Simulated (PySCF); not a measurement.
# What settings do to a single point of [Ce(C6H6)2]3+

The sound run of [Ce(C6H6)2]3+ (singlet in the valence; each metal's 4f electrons, 1 of them, lie in its core potential, out of spins and levels) uses PySCF 2.14.0, RKS TPSS, Ce lcecp-1-SVP with ECP47, C def2-SVP, H def2-SVP; non-relativistic Hamiltonian with scalar-relativistic core potentials where named; density fitting; no spin-orbit coupling, grid (50, 194), threshold 1e-8 Eh and 55 cycles, at the relaxed geometry:

```xyz
25

Ce    0.6627   -0.4883    0.0000
C     1.2032    0.4863    2.7312
C     0.2970    1.4295    2.1770
C    -1.0196    1.0294    1.8285
C    -1.4273   -0.3172    2.0247
C    -0.5205   -1.2592    2.5782
C     0.7947   -0.8580    2.9318
H     2.2042    0.8091    3.0510
H     0.5965    2.4820    2.0768
H    -1.7419    1.7750    1.4714
H    -2.4627   -0.6154    1.8112
H    -0.8528   -2.2874    2.7807
H     1.4779   -1.5744    3.4094
C     1.1735   -0.2147   -2.8986
C     0.1894   -1.2335   -2.8192
C    -1.0989   -0.9379   -2.2979
C    -1.4038    0.3771   -1.8603
C    -0.4174    1.3972   -1.9376
C     0.8695    1.1009   -2.4578
H     2.1523   -0.4304   -3.3497
H     0.4070   -2.2387   -3.2073
H    -1.8767   -1.7143   -2.2893
H    -2.4209    0.6200   -1.5253
H    -0.6702    2.4293   -1.6594
H     1.6145    1.9014   -2.5692
```

There Ce1 has a Mulliken charge of 1.34 e and the dipole about the centre of mass is 0.59 D. Each run below changes one thing and starts from free metal ions and neutral atoms unless it says otherwise; with 55 cycles, smearing, a level shift and second-order steps follow where DIIS fails, and their cycles count. Energy shifts count from the sound run. On f atoms grids over 110 angular points are at least (60, 302).

| change | outcome | cycles | energy shift (eV) | largest force component (eV/Å) | charge on Ce1 (e) | dipole about the centre of mass (D) |
| --- | --- | --- | --- | --- | --- | --- |
| grid (40, 110) | converged | 12 | -0.0069 | 0.03 | 1.34 | 0.60 |
| all coordinates × 1.12 | converged | 13 | 9.40 | 3.03 | 1.40 | 0.70 |
| start from a density of up to 30 smeared cycles (not counted) | converged | 8 | 0.0000 | 0.01 | 1.34 | 0.59 |

How does the run with this change end: cycle limit 3?

outcome not converged, cycles 3.

Forces carry noise of the integration grid, about 0.01 to 0.03 eV/Å.

No frequency check is given that shows the relaxed geometry to be a minimum. An lcecp potential fixes the number of 4f electrons, so in runs with it no electron can move into or out of that shell.

Cost: 6 timed runs behind this (inputs of 25 atoms; 1 unconverged or failed) lasted 6.1 s to 6.7 min of wall time each (median 23 s), on 8 threads of Arm Neoverse V2. The hosts were shared with other jobs.
